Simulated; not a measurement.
Isolated molecules relaxed with PBE0-D4/def2-TZVP; ΔE leaves out vibrations. CBS: MP2 limit from def2 TZ/QZ plus the TZ coupled-cluster correction, frozen cores. Functionals use def2-TZVPP. B3LYP here is the variant with VWN-RPA as its local correlation; programs differ in this. Each species was taken in one conformer, which may not be the lowest.

Reaction (redistribution): `O[SiH](Cl)CCl` + `O[SiH](O)S[SiH](O)O` → `O[SiH](O)S[SiH](O)Cl` + `O[SiH](O)CCl`

`O[SiH](Cl)CCl`:

Cartesian coordinates in Å:
```
O 0.934 0.757 1.406
Si 0.678 -0.401 0.290
Cl 2.048 -0.309 -1.233
C -1.023 -0.212 -0.477
Cl -1.235 1.486 -0.994
H 0.737 1.659 1.142
H 0.829 -1.700 0.973
H -1.809 -0.434 0.246
H -1.160 -0.846 -1.353
```

`O[SiH](O)S[SiH](O)O`:

Cartesian coordinates in Å:
```
O -1.034 -2.339 -1.608
Si -1.017 -0.731 -1.354
O -1.899 -0.374 -0.033
S 0.995 0.023 -1.129
Si 1.007 0.481 0.946
O 2.403 1.270 1.260
O -0.258 1.445 1.382
H -0.754 -2.912 -0.892
H -1.545 -0.149 -2.601
H -1.647 0.390 0.504
H 0.843 -0.717 1.789
H 3.098 1.242 0.601
H -0.192 2.371 1.133
```

`O[SiH](O)S[SiH](O)Cl`:

Z-matrix (Å, degrees):
```
Si
O 1 1.631
S 1 2.159 2 110.6
O 1 1.625 2 108.2 3 118.4
H 1 1.476 2 113.5 3 -122.4
H 2 0.961 1 116.4 3 48.1
Si 3 2.111 1 100.3 2 -80.8
H 4 0.959 1 117.9 2 -41.1
O 7 1.626 3 109.5 1 168.6
Cl 7 2.075 3 109.8 1 47.4
H 7 1.471 3 114.3 1 -71.5
H 9 0.959 7 118.6 3 -49.0
```

`O[SiH](O)CCl`:

```xyz
10

O     1.311   -0.818   -0.849
Si   -0.207   -0.621   -0.262
O    -0.433   -1.728    0.919
C    -0.374    1.131    0.397
Cl    0.053    2.249   -0.940
H     1.666   -0.092   -1.367
H    -1.261   -0.849   -1.274
H     0.329   -1.984    1.441
H     0.306    1.340    1.224
H    -1.390    1.372    0.711
```

| level | ΔE (kJ/mol) |
| --- | --- |
| B2PLYP | 9.5 |
| r2SCAN | 10.6 |
| B3LYP | 8.9 |
| HF/def2-QZVPP | 3.7 |

Problem. What does CCSD(T)/CBS give? (Best estimate.)

Solution. The calculation gave: +8.7 kJ/mol. The listed levels differ from it by 0.8, 1.9, 0.2, -5.0 kJ/mol.

Largest T1 diagnostic among the species: 0.012.

In def2-TZVPP, CCSD(T) changes the Hartree–Fock value by +5.7 kJ/mol (the triples alone add +1.0 kJ/mol) and MP2 changes it by +5.7 kJ/mol.

CCSD(T)/CBS has its own doubt, a few kJ/mol and more with outer-core shells, so smaller differences from it don't rank the levels.

Wall times of runs on species here (9 to 13 atoms): PBE0-D4/def2-TZVPP single point (4 runs), 1.9 to 13 s each on 2 to 4 threads, plus one NVIDIA H100 GPU for 2 of the runs; MP2/def2-QZVPP single point (4 runs), 4.3 to 30 s each on 2 to 4 threads, plus one NVIDIA H100 GPU for 2 of the runs; PBE0-D4/def2-TZVP relaxation (4 runs), 27 s to 1.9 min each on 2 to 4 threads, plus one NVIDIA H100 GPU for 2 of the runs; CCSD(T)/def2-TZVPP single point (4 runs), 8.5 s to 3.4 min each on 2 to 4 threads, plus one NVIDIA H100 GPU for 2 of the runs. They ran on AMD EPYC 7R13 or Arm Neoverse N1 (where recorded). Some hosts and some GPUs were shared, so the times are rough. The program was a development build.
